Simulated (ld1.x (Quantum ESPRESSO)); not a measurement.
## Logarithmic derivatives: neodymium, PAW

```
Element                 : Nd
Generator               : ld1.x (Quantum ESPRESSO) 7.5
Type                    : PAW
Functional              : PBE
Relativity              : scalar-relativistic
Frozen core             : [Kr] 4d10
Valence charge          : 14
Reference configuration : 4f4 5s2 5p6 5d0 6s2 6p0
Partial waves           : 5s (bound): rcut 1.90, rcutus 1.95 bohr; 6s (bound): rcut 1.90, rcutus 1.95 bohr; 5p (bound): rcut 2.55, rcutus 2.80 bohr; 6p (bound, empty): rcut 2.55, rcutus 2.80 bohr; 5d (bound, empty): rcut 3.00, rcutus 4.05 bohr; 5d channel at 0.6 Ry: rcut 3.00, rcutus 4.05 bohr; 4f (bound): rcut 1.00, rcutus 1.15 bohr; 4f channel at 1.15 Ry: rcut 1.00, rcutus 1.15 bohr
Local potential         : all-electron potential smoothed inside 3.95 bohr (lloc = -1)
Core correction         : a·sin(br)/r model core, default radius (ld1.x builds one for every PAW set, though the input has nlcc=.false.)
Augmentation charge     : BESSEL, radius 0.80 bohr
```

The phase is arctan(r·u′/u) with u = r·R(r), unwrapped; energies in Ry, scanned from -5 to 5 Ry. A pole is an energy at which the radial function vanishes at the test radius. The pseudo phase is shifted by a multiple of π to meet the all-electron one at the reference energy, and phase errors are pseudo minus all-electron; the curves can meet again beyond the range given. Levels narrower than the energy grid can be missing from the lists of poles. n/a: not evaluated, since a narrow level or a reset projector energy made the automatic matching unsafe.

```json
{"channel": "s", "radius (bohr)": "4.42", "reference energy (Ry)": "-0.26", "poles, all-electron": "0.36, 3.43", "poles, pseudo": "0.37, 3.81", "unbroken range about the reference energy with phases within 0.05 rad": "below 1.3", "phase error 1 Ry above the reference energy (rad)": "+0.007"}
{"channel": "p", "radius (bohr)": "4.42", "reference energy (Ry)": "-0.09", "poles, all-electron": "-1.61, 0.96, 4.23", "poles, pseudo": "-1.61, 0.98, 4.82", "unbroken range about the reference energy with phases within 0.05 rad": "below 1.9", "phase error 1 Ry above the reference energy (rad)": "+0.004"}
{"channel": "d", "radius (bohr)": "4.42", "reference energy (Ry)": "-0.14", "poles, all-electron": "0.04, 2.14", "poles, pseudo": "0.04, 2.28", "unbroken range about the reference energy with phases within 0.05 rad": "below 2.8", "phase error 1 Ry above the reference energy (rad)": "+0.006"}
{"channel": "f", "radius (bohr)": "4.42", "reference energy (Ry)": "-0.13", "poles, all-electron": "1.54, 4.02", "poles, pseudo": "1.54, 4.65", "unbroken range about the reference energy with phases within 0.05 rad": "n/a", "phase error 1 Ry above the reference energy (rad)": "n/a"}
```

Phases in the s channel:

| E (Ry) | all-electron | pseudo |
| --- | --- | --- |
| -5.00 | 1.465 | 1.465 |
| -4.48 | 1.458 | 1.458 |
| -3.96 | 1.450 | 1.450 |
| -3.44 | 1.440 | 1.440 |
| -2.92 | 1.432 | 1.432 |
| -2.40 | 1.409 | 1.409 |
| -1.88 | 1.381 | 1.381 |
| -1.36 | 1.331 | 1.331 |
| -0.84 | 1.200 | 1.200 |
| -0.32 | -0.098 | -0.099 |
| 0.20 | -1.499 | -1.498 |
| 0.72 | -1.678 | -1.672 |
| 1.24 | -1.885 | -1.850 |
| 1.76 | -3.494 | -2.879 |
| 2.28 | -4.498 | -4.412 |
| 2.80 | -4.638 | -4.600 |
| 3.32 | -4.702 | -4.671 |
| 3.84 | -4.749 | -4.715 |
| 4.36 | -4.803 | -4.752 |
| 4.88 | -4.906 | -4.795 |

Time and hardware: the run behind this needed 3.5 s on one thread (processor not recorded).
